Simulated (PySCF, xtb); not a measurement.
B(H)2(F)(OH2) (BFH4O), SMILES BF.O (of its parts, which are bonded in the computed structure), neutral, multiplicity 1.

Harmonic wavenumbers (cm⁻¹) from GFN2-xTB (xtb) at its own minimum, in rising order: 181, 344, 427, 636, 757, 891, 959, 980, 1042, 1219, 1446, 2540, 2557, 3505, 3517.

Problem. What does r2SCAN-D4/def2-TZVP run with PySCF give at its own minimum? (An estimate is asked for; the answer gives what the named calculation found.)

Solution. 148, 302, 406, 624, 683, 976, 1033, 1057, 1154, 1262, 1631, 2496, 2562, 3718, 3814. Paired by order, the mean absolute difference is 88 cm⁻¹ and the zero-point energies are 30.0 and 31.3 kcal/mol.
